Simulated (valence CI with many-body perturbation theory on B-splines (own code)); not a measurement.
Values are calculated unless marked as measured or tabulated.
# Sensitivity of CI+MBPT for Rn LIV

Level of theory: relativistic CI+MBPT: five valence electrons over a frozen Dirac-Fock core [Ar] 3d10, a basis of 6 s, 6 p, 5 d, 3 f, 1 g functions for each j, with the one-electron correlation potential Σ1 (screened to all orders), the two-electron term Σ2, the three-electron term Σ3, Breit, model QED; selected single and double excitations, second order for the rest, scaled by the run's own slope (own B-spline code, finite nucleus).

The last digits are not significant, and no measured levels were compared; by estimate large intervals hold to a few tenths of a per cent, small ones and those within an open d or f shell to about a per cent. Among the levels kept, up to 380 cm⁻¹ of a level comes from second order outside the variational space, and about a tenth of that is noise between levels of different J, which matters for small intervals.

The reference run has the lowest level (4s^2 4p1/2^2 4p3/2) J=3/2 and an ionisation energy of 3151.02 eV. Its largest variational space holds 9999 state functions.

Levels are named by their leading jj configuration (3d3/2^4 stands for four electrons in 3d with j = 3/2), which in mixed levels can hold well under half, so a name can repeat and another be missing. Letters in brackets count levels of one name in rising energy.

Changed runs:
A. logarithmic knot step 0.27 → 0.4
B. hole-hole ladder in Σ2 on → off
C. Breit term on → off; lowest core n in screening and Σ2 1 → 2
D. box radius (bohr) 2.1224 → 0.25 (bad on purpose)

Excitation energies of the reference run in cm⁻¹, and shifts in cm⁻¹:

| Level | Reference | A | B | C |
| --- | --- | --- | --- | --- |
| (4s^2 4p1/2^2 4d3/2) J=3/2 | 1594200 | -13 | -26 | +3610 |
| (4s^2 4p1/2 4p3/2^2) J=3/2 | 1665320 | -2.8 | -105 | +18789 |
| (4s^2 4p1/2 4p3/2^2) J=5/2 | 1719350 | -2.6 | -60 | +19595 |
| (4s^2 4p1/2 4p3/2^2) J=1/2 | 1788580 | -2.2 | +12 | +18499 |
| (4s^2 4p1/2^2 4d5/2) J=5/2 | 2024740 | -13 | -33 | +10864 |
| (4s 4p1/2^2 4p3/2^2) J=5/2 | 2723350 | -15 | -84 | +4951 |
| (4s 4p1/2^2 4p3/2^2) J=1/2 | 2874930 | -14 | +28 | +4346 |
| (4s 4p1/2^2 4p3/2^2) J=3/2 | 2890900 | -14 | -10 | +5475 |
| (4s^2 4p1/2 4p3/2 4d3/2) J=5/2 [a] | 3249720 | -15 | -133 | +23363 |
| (4s^2 4p1/2 4p3/2 4d3/2) J=3/2 [a] | 3257010 | -15 | -135 | +22696 |
| (4s^2 4p1/2 4p3/2 4d3/2) J=1/2 [a] | 3257860 | -15 | -132 | +22243 |
| (4s^2 4p1/2 4p3/2 4d3/2) J=7/2 | 3305880 | -15 | -90 | +24318 |
| Ionisation energy (eV) | 3151.02 | -0.0044 | -0.038 | +2.66 |

Run D: It gave no result. The program said: "index 3 is out of bounds for axis 0 with size 3".

Cost: 5 timed runs behind this (1 unconverged or failed) lasted 0.6 to 58 s of wall time each (median 54 s), on one thread of Arm Neoverse N1. The hosts were shared with other jobs, which can slow a run.
